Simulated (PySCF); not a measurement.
Gas-phase reaction: 2 I₂ + 3 C₄H₈ (trans-2-butene) ⇌ 4 CH₃I + 2 C₄H₆ (cyclic)

Method: PySCF energies (xtb for GFN2) plus ideal-gas RRHO corrections (1 bar). † marks an energy on the PBE0/def2-TZVP geometry and frequencies; other levels use their own. All species are closed-shell singlets. B3LYP is the form with VWN-RPA correlation. I: scalar-relativistic def2 core potential, no spin-orbit coupling. The harmonic model lacks anharmonicity and excited electronic states, which grow with temperature; levels with a mode under 35 cm⁻¹ are left out. Internal rotation in C₄H₈ (trans-2-butene) is treated as a harmonic vibration of one conformer, which makes the entropy rough.

```json
[
 {"level": "B3LYP/def2-TZVP†", "ΔE electronic, kJ": "318", "ΔH°(298 K), kJ": "303", "ΔS°(298 K), J/K": "141", "ΔG°(2000 K), kJ": "60"},
 {"level": "BLYP/def2-TZVP†", "ΔE electronic, kJ": "315", "ΔH°(298 K), kJ": "300", "ΔS°(298 K), J/K": "141", "ΔG°(2000 K), kJ": "58"},
 {"level": "GFN2-xTB", "ΔE electronic, kJ": "348", "ΔH°(298 K), kJ": "332", "ΔS°(298 K), J/K": "130", "ΔG°(2000 K), kJ": "116"},
 {"level": "M06-2X/def2-TZVP†", "ΔE electronic, kJ": "302", "ΔH°(298 K), kJ": "287", "ΔS°(298 K), J/K": "141", "ΔG°(2000 K), kJ": "45"},
 {"level": "ωB97M-V/def2-TZVP†", "ΔE electronic, kJ": "293", "ΔH°(298 K), kJ": "278", "ΔS°(298 K), J/K": "141", "ΔG°(2000 K), kJ": "36"}
]
```
ΔH° is lowest at ωB97M-V/def2-TZVP† and highest at GFN2-xTB. No reference value is set beside these.
